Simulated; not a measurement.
Reactions of tetramethylsilane (`C[Si](C)(C)C`).

Isolated molecules relaxed with PBE0-D4/def2-TZVP; ΔE leaves out vibrations. CBS: MP2 limit from def2 TZ/QZ plus the TZ coupled-cluster correction, frozen cores. This one scheme is used for every species. Functionals use def2-TZVPP. For Ga, Mg outer-core shells are correlated without core-valence functions, which leaves a few kJ/mol of doubt a bond. Scalar relativity is left out up to krypton. One conformer a species, not always the lowest.

| reaction | r2SCAN-D4 (eV) |
| --- | --- |
| `C[Si](C)(C)C` + `[Cl][GaH][Cl]` → `C[Si](C)(C)[Ga]([Cl])[Cl]` + CH₄ | -0.44 |
| `C[Si](C)(C)C` + H–F → `C[Si](C)(C)F` + CH₄ | -1.71 |
| `C[Si](C)(C)C` + `[CH3][MgH]` → `C[CH2][MgH]` + `C[SiH](C)C` | 0.75 |
| `C[Si](C)(C)C` + `NN` → `C[Si](C)(C)NN` + CH₄ | -0.60 |
| `C[Si](C)(C)C` + H₂O → `C[Si](C)(C)O` + CH₄ | -1.15 |
| `C[Si](C)(C)C` + `[CH3][GaH2]` → `C[Si](C)(C)[GaH2]` + `CC` | 0.33 |

(1) Give the CCSD(T)/CBS values in the same order. (Estimate.)

Largest T1 diagnostic: 0.012, for `[CH3][GaH2]`.

Results:

(1) The calculation gave: -0.42, -1.61, 0.72, -0.58, -1.08, 0.34 eV.

Wall times of runs on species here: PBE0-D4/def2-TZVP vibrational analysis (13 runs), 0.8 s to 4.1 min each. They ran on 2 to 4 threads of various AMD EPYC and Arm Neoverse processors (where recorded), plus one NVIDIA H100 GPU for 2 of the runs. Some shared hosts and GPUs; development build.
